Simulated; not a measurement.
The numbers below are computed, except where a source is named.
The californium ion Cf+, 97 electrons, occupied as [Rn] 5f9.5 6d0.5 7s1 (fractional occupations, a model configuration).

Code: a radial shooting solver on a logarithmic mesh with Libxc functionals. Model: Dirac Kohn-Sham, PBE, spin-unpolarised, spherical densities, finite nucleus; open shells fill j = l - 1/2 first; Fermi nuclear charge, rms radius 5.84 fm (estimated from 0.836 A^(1/3) + 0.57 fm).

Energy parts (eV):
total: -900026.00
kinetic: 1142377.38
electron-nucleus: -2359695.77
Hartree: 331959.37
exchange-correlation: -14666.99

Orbitals (lengths in bohr, moments of r in powers of bohr; r(90%) holds 90 % of the orbital's charge):
orbital,occ.,eigenvalue (eV),<r>,<r^4>,r(90%),small-component weight
1s1/2,2,-135115.2,0.01240,1.392e-07,0.0231,1.48e-01
2s1/2,2,-25866.90,0.05117,0.00001824,0.0814,3.53e-02
2p1/2,2,-25033.70,0.04100,0.00001018,0.0700,3.55e-02
2p3/2,4,-19767.92,0.05209,0.00002157,0.0848,2.92e-02
3s1/2,2,-6665.171,0.1336,0.0006474,0.198,1.22e-02
3p1/2,2,-6276.554,0.1250,0.0005408,0.190,1.22e-02
3p3/2,4,-5043.273,0.1448,0.0009324,0.217,1.03e-02
3d3/2,4,-4428.062,0.1244,0.0005801,0.193,1.02e-02
3d5/2,6,-4187.444,0.1301,0.0006749,0.201,9.79e-03
4s1/2,2,-1764.606,0.2887,0.01272,0.414,4.55e-03
4p1/2,2,-1584.352,0.2858,0.01271,0.414,4.45e-03
4p3/2,4,-1252.686,0.3240,0.02064,0.467,3.73e-03
4d3/2,4,-966.6453,0.3182,0.02086,0.471,3.52e-03
4d5/2,6,-907.1097,0.3293,0.02373,0.486,3.35e-03
4f5/2,6,-530.2947,0.3132,0.02274,0.482,3.01e-03
4f7/2,8,-513.9791,0.3185,0.02418,0.489,2.94e-03
5s1/2,2,-407.9331,0.5902,0.2122,0.832,1.55e-03
5p1/2,2,-334.3381,0.6090,0.2468,0.866,1.45e-03
5p3/2,4,-250.0969,0.6895,0.4058,0.980,1.19e-03
5d3/2,4,-142.0270,0.7576,0.6391,1.10,9.74e-04
5d5/2,6,-129.4940,0.7854,0.7404,1.14,9.15e-04
6s1/2,2,-64.0054,1.302,5.189,1.85,3.76e-04
6p1/2,2,-42.2263,1.451,8.448,2.10,3.00e-04
6p3/2,4,-29.0594,1.720,17.08,2.50,2.11e-04
5f5/2,6,-13.2232,1.153,6.185,1.86,4.69e-04
5f7/2,3.5,-11.5657,1.196,7.576,1.94,4.43e-04
7s1/2,1,-9.7215,3.527,292.9,5.12,4.77e-05
6d3/2,0.5,-7.4453,2.811,163.1,4.42,7.49e-05
6d5/2,0,-6.7870,3.004,212.4,4.73,6.45e-05

The highest occupied level is 6d3/2 at -7.445 eV. Summed over all electrons, <r^2> = 71.30 bohr^2, which gives a Langevin (diamagnetic) susceptibility term of -56.5 x 10^-6 cm^3/mol. The density falls to 0.001 e/bohr^3 at r = 4.51 bohr.

The run behind this needed 0.3 s of wall time on one thread (processor not recorded).
